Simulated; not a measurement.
Rn4+, configuration [Hg] 6d2 (not the ground configuration). All-electron calculation, Dirac Kohn-Sham, LDA (Slater exchange, Perdew-Wang correlation), spin-unpolarised, spherical densities, point nucleus; open shells fill j = l - 1/2 first. Program: a radial shooting solver on a logarithmic mesh with Libxc functionals.

X-ray form factor f0, the Fourier transform of the density (f0(0) = 82):

sin(theta)/lambda (1/angstrom)  f0 (electrons)
0.05                                    81.128
0.1                                     78.782
0.15                                    75.552
0.2                                     71.963
0.25                                    68.303
0.3                                     64.689
0.4                                     57.824
0.5                                     51.729
0.6                                     46.549
0.8                                     38.496
1                                       32.395
1.25                                    26.336
1.5                                     21.701
2                                       16.163

The calculation behind this took 0.23 s on one thread (processor not recorded).
